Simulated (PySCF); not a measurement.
Ranking problems on computed properties.

All species are isolated and taken at one optimised geometry, non-relativistic unless stated. Electronic properties by PySCF.

The conformers computed, where there is a choice (atom-mapped SMILES and torsion angles):
- `[N:1]#[C:2][C:3]1([SiH2:4][n:5]2[cH:6][cH:7][cH:8][cH:9]2)[CH2:10][CH2:11]1`: C2–C3–Si4–N5 70°, C3–Si4–N5–C6 97°
- `[CH3:1][NH:2][SiH2:3][F:4]`: C1–N2–Si3–F4 180°
- `[CH2:1]=[CH:2][c:3]1[cH:4][cH:5][p:6][c:7]([CH3:8])[p:9]1`: C1–C2–C3–C4 -1°
- `[SiH3:1][O:2][SiH2:3][O:4][c:5]1[cH:6][cH:7][cH:8][cH:9][cH:10]1`: Si1–O2–Si3–O4 -17°, O2–Si3–O4–C5 180°, Si3–O4–C5–C6 180°

The conformers of `CC#C[C@H]1C=C[CH2][GeH2]1` and `C[N+]1(C)[AlH2-][CH2]C[C@H]1C(F)F` aren't listed.

(1) Rank by lowest triplet excitation (Tamm–Dancoff), lowest first (TDA CAM-B3LYP/def2-SVPD at PBE0-D3(BJ)/def2-SVP geometries).
A. `C[N+]1(C)[AlH2-][CH2]C[C@H]1C(F)F`
B. `CN[SiH2]F`
C. `C([C@@H]1[GeH2][CH2]C=C1)#CC`
D. `N#CC1([SiH2]N2C=CC=C2)CC1`

(2) Rank by static isotropic polarisability, lowest first (CAM-B3LYP/def2-SVPD at PBE0-D3(BJ)/def2-SVP geometries).
A. `CC#C[C@H]1C=C[CH2][GeH2]1`
B. `[SiH3]O[SiH2]OC1=CC=CC=C1`
C. `n1(cccc1)[SiH2]C1(CC1)C#N`
D. `C([C@H]1[N+](C)(C)[AlH2-][CH2]C1)(F)F`
E. `[SiH2](F)NC`
F. `C=Cc1ccpc(C)p1`

(3) By how much do the two ends of that ranking differ?

(4) Rank by smallest rotational constant, highest first (PBE0-D3(BJ)/def2-SVP).
A. `c1cccc(c1)O[SiH2]O[SiH3]`
B. `[C@H]1(F)[CH2][Ge@H]([CH3])[CH2]1`
C. `C[C@@H]1[GeH2][CH2][C@H]1F`
D. `[CH3][Ge@H]1[CH2][C@@H](F)[CH2]1`

(5) By how much do the two ends of that ranking differ?

(6) Rank by electronic spatial extent ⟨r²⟩ about the centre of nuclear charge, highest first (CAM-B3LYP/def2-SVPD at PBE0-D3(BJ)/def2-SVP geometries).
A. `CN[SiH2]F`
B. `C=Cc1ccpc(C)p1`
C. `[SiH3]O[SiH2]Oc1ccccc1`
D. `N#CC1([SiH2]n2cccc2)CC1`

(7) Rank by HOMO–LUMO gap, lowest first (CAM-B3LYP/def2-SVPD at PBE0-D3(BJ)/def2-SVP geometries).
A. `N#CC1([SiH2]N2C=CC=C2)CC1`
B. `C=Cc1ccpc(C)p1`
C. `CN[SiH2]F`
D. `CC#C[C@H]1C=C[CH2][GeH2]1`

(8) Give the two extremes of that set in kcal/mol.

(9) Rank by lowest singlet excitation, lowest first (TDDFT CAM-B3LYP/def2-SVPD at PBE0-D3(BJ)/def2-SVP geometries).
A. `c1cccc(c1)O[SiH2]O[SiH3]`
B. `C1CC1(C#N)[SiH2]n1cccc1`
C. `CN[SiH2]F`
D. `C=Cc1ccpc(C)p1`
E. `[CH2]1C[C@@H](C(F)F)[N+]([AlH2-]1)(C)C`

Results:

(1) D (4.11 eV), C (4.33 eV), B (5.63 eV), A (6.16 eV).

(2) E (47.4 au), D (107.0 au), A (111.9 au), C (122.4 au), B (125.8 au), F (142.3 au).

(3) By 94.9 au, between `C=Cc1ccpc(C)p1` and `CN[SiH2]F`.

(4) D (1.693 GHz), C (1.560 GHz), B (1.498 GHz), A (0.380 GHz).

(5) By 1.313 GHz, between `[CH3][Ge@H]1[CH2][C@@H](F)[CH2]1` and `[SiH3]O[SiH2]Oc1ccccc1`.

(6) C (2805 bohr²), D (2112 bohr²), B (1761 bohr²), A (464 bohr²).

(7) B (6.37 eV), A (8.54 eV), D (9.01 eV), C (9.33 eV).

(8) `C=Cc1ccpc(C)p1`: 147 kcal/mol; `CN[SiH2]F`: 215 kcal/mol.

(9) D (3.88 eV), A (5.24 eV), C (5.82 eV), B (5.94 eV), E (6.53 eV).

Wall-clock times: PBE0-D3(BJ)/def2-SVP geometry optimisation (4 runs, 15 to 20 atoms), 62 s to 6.1 min each; TDDFT CAM-B3LYP/def2-SVPD (6 runs, 10 to 24 atoms), 18 s to 13 min each. They ran on one thread of various Arm Neoverse processors (where recorded). This isn't a like-for-like benchmark. Some hosts were shared with other jobs, which can slow a run.
